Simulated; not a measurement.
Reactions of `N[SiH2]CCF`.

Gas-phase electronic energies from the program, PBE0-D4/def2-TZVP geometries. CCSD(T)/CBS is the MP2 limit (def2-TZVPP, def2-QZVPP) plus CCSD(T) − MP2 in def2-TZVPP, frozen cores. This one scheme is used for every species. DFT in def2-TZVPP. One conformer a species, not always the lowest.

| reaction | HF/CBS(def2) (kJ/mol) | ωB97X-V (kJ/mol) | B2PLYP (kJ/mol) | CCSD/CBS(def2) (kJ/mol) |
| --- | --- | --- | --- | --- |
| `N[SiH2]CCF` + `N=CO` → `O/C=N/CF` + `C[SiH2]N` | -5 | -4 | -5 | 1 |
| `N[SiH2]CCF` + NH₃ → `NCC[SiH2]N` + H–F | 15 | 6 | 6 | -3 |
| `N[SiH2]CCF` + `[SiH3]S` → `N[SiH2]S[SiH3]` + `CCF` | -79 | -78 | -79 | -79 |
| `N[SiH2]CCF` + `[AlH2][SH]` → `N[SiH2][S][AlH2]` + `CCF` | -79 | -78 | -80 | -80 |
| `N[SiH2]CCF` + `COCF` → `FCCCOCF` + `N[SiH3]` | 24 | 23 | 27 | 26 |
| `N[SiH2]CCF` + NH₃ → `N[SiH2]N` + `CCF` | -84 | -67 | -73 | -70 |
| `N[SiH2]CCF` → `[CH]F` + `C[SiH2]N` | 321 | 372 | 363 | 364 |
| `N[SiH2]CCF` → `C[SiH2]NCF` | -3 | -6 | -6 | -1 |
| `N[SiH2]CCF` → `CCF` + `N[SiH]` | 137 | 158 | 138 | 148 |
| `N[SiH2]CCF` → `NCC[SiH2]F` | -92 | -88 | -91 | -95 |

Give the CCSD(T)/CBS values in the same order. (An estimate is asked.)

The program gave: 0, -5, -81, -81, 26, -67, 366, -2, 149, -95 kJ/mol.

Largest T1 diagnostic: 0.018, for `[CH]F`.

Wall-clock times of runs on species here (2 to 15 atoms): PBE0-D4/def2-TZVPP single point (20 runs), 0.15 to 5.5 s each on 2 to 4 threads, plus one NVIDIA H100 GPU for one of the runs; PBE0-D4/def2-TZVP vibrational analysis (15 runs), 1.2 s to 3.6 min each on 2 to 4 threads. They ran on various AMD EPYC and Arm Neoverse processors (where recorded). Some hosts and some GPUs were shared, and the program was a development build.
